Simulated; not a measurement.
Program: an electronic-structure code.

The input (input.yaml):

```yaml
crystal:
  periodic: [false, false, false]
  atoms:
    - { symbol: Al, position_ang: [0.138834, -0.376332, -0.135561] }
    - { symbol: F, position_ang: [0.171644, -0.822362, 1.456408] }
    - { symbol: "N", position_ang: [1.651783, -0.172066, -0.992014] }
    - { symbol: H, position_ang: [2.561851, -0.284325, -0.589753] }
    - { symbol: H, position_ang: [1.727841, 0.086337, -1.956361] }
    - { symbol: O, position_ang: [-1.339021, -0.179473, -0.904567] }
    - { symbol: H, position_ang: [-2.219164, -0.262198, -0.58489] }
    - { symbol: H, position_ang: [-0.156278, 2.37034, 1.165463] }
    - { symbol: H, position_ang: [-0.078291, 1.87638, 1.720974] }
basis:
  gaussian: { orbitals: def2-SVP }
hamiltonian:
  xc: hf
neb:
  order_check: false
  images: 6
  f_tol: 0.05
  max_iterations: 8
  climbing: false
  final_atoms:
    - { symbol: H, position_ang: [-0.62912661, -0.25582306, 1.59691929] }
    - { symbol: H, position_ang: [0.21363707, 2.37057406, 0.03564559] }
    - { symbol: H, position_ang: [-1.91815737, -0.35045793, -0.60763104] }
    - { symbol: O, position_ang: [-1.25175889, -0.10201049, 0.00676094] }
    - { symbol: H, position_ang: [2.4173046, 0.51451536, -1.27813288] }
    - { symbol: H, position_ang: [1.639655, -0.92623858, -1.25662223] }
    - { symbol: "N", position_ang: [1.57238725, 0.04395472, -1.01608018] }
    - { symbol: F, position_ang: [0.18273065, 0.13203564, 1.8453158] }
    - { symbol: Al, position_ang: [0.2325273, 0.80975128, -0.14647628] }
  initial_path: idpp
```

Launched with:

```bash
$ dft run input.yaml --threads 1 --pin off --max-ram 2048MiB --backend cpu --events-out ev --progress --plain --runs-dir out
```

Does this input run?

The input was rejected before any iteration.

```
Error: 8 input errors — fix all and re-run
  1. invalid value for `neb.final_atoms`: atom 0 is H but atom 0 of crystal.atoms is Al — the final endpoint must list the same atoms in the same order
  2. invalid value for `neb.final_atoms`: atom 1 is H but atom 1 of crystal.atoms is F — the final endpoint must list the same atoms in the same order
  3. invalid value for `neb.final_atoms`: atom 2 is H but atom 2 of crystal.atoms is N — the final endpoint must list the same atoms in the same order
  4. invalid value for `neb.final_atoms`: atom 3 is O but atom 3 of crystal.atoms is H — the final endpoint must list the same atoms in the same order
  5. invalid value for `neb.final_atoms`: atom 5 is H but atom 5 of crystal.atoms is O — the final endpoint must list the same atoms in the same order
  6. invalid value for `neb.final_atoms`: atom 6 is N but atom 6 of crystal.atoms is H — the final endpoint must list the same atoms in the same order
  7. invalid value for `neb.final_atoms`: atom 7 is F but atom 7 of crystal.atoms is H — the final endpoint must list the same atoms in the same order
  8. invalid value for `neb.final_atoms`: atom 8 is Al but atom 8 of crystal.atoms is H — the final endpoint must list the same atoms in the same order
```

The run behind this (9 atoms in its input) lasted 0.02 s of wall time on one thread of Arm Neoverse V2. The host was shared, and the program was a development build.
